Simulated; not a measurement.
Reactions of AlH₉N₂Si₂ (`N[Si](N)([AlH2])[SiH3]`).

Calculated with an electronic-structure code (gas phase, PBE0-D4/def2-TZVP geometries, no zero-point term in ΔE). CCSD(T)/CBS adds triple-zeta CCSD(T) − MP2 to the extrapolated MP2 energy (def2 sets, frozen cores). This one scheme is used for every species. Functionals use def2-TZVPP. B3LYP here is the variant with VWN-RPA as its local correlation; programs differ in this. One conformer a species, not always the lowest.

| reaction | B3LYP-D4 (kcal/mol) | HF/CBS(def2) (kcal/mol) |
| --- | --- | --- |
| `N[Si](N)([AlH2])[SiH3]` + `OC[SiH2][SiH3]` → `[AlH2][O]C[SiH2][SiH3]` + `N[SiH](N)[SiH3]` | -37.6 | -42.2 |
| `N[Si](N)([AlH2])[SiH3]` → `[NH2][Al]([NH2])[SiH2][SiH3]` | -28.6 | -28.4 |
| `N[Si](N)([AlH2])[SiH3]` + H₂O → `N[Si](O)([AlH2])[SiH3]` + NH₃ | -11.8 | -13.1 |
| `N[Si](N)([AlH2])[SiH3]` + H₂O → `N[Si](N)(O)[SiH3]` + `[AlH3]` | -30.6 | -37.4 |
| `N[Si](N)([AlH2])[SiH3]` + SiH₄ → `N[Si](N)([SiH3])[SiH3]` + `[AlH3]` | -1.6 | -1.1 |
| `N[Si](N)([AlH2])[SiH3]` + `N=C(N)O` → `N/C(O)=[N]\[AlH2]` + `N[SiH](N)[SiH3]` | -30.7 | -34.3 |
| `N[Si](N)([AlH2])[SiH3]` + H₂ → `N[SiH]([AlH2])[SiH3]` + NH₃ | 7.7 | 3.4 |
| `N[Si](N)([AlH2])[SiH3]` + `N=C=O` → `O=C=[N][AlH2]` + `N[SiH](N)[SiH3]` | -38.9 | -47.3 |

**Question.** Give the CCSD(T)/CBS values in the same order. (An estimate is asked.)

**Answer.** The program gave: -37.0, -29.6, -10.8, -29.9, -1.2, -29.5, 7.4, -39.1 kcal/mol.

Largest T1 diagnostic: 0.018, for `N=C=O`.

Wall-clock times of runs on species here: CCSD(T)/def2-TZVPP single point (18 runs), 0.1 s to 19 min each. They ran on 2 to 4 threads of various AMD EPYC, Arm Neoverse and Intel Xeon processors (where recorded), plus one NVIDIA H100 GPU for 3 of the runs. Some shared hosts and GPUs; development build.
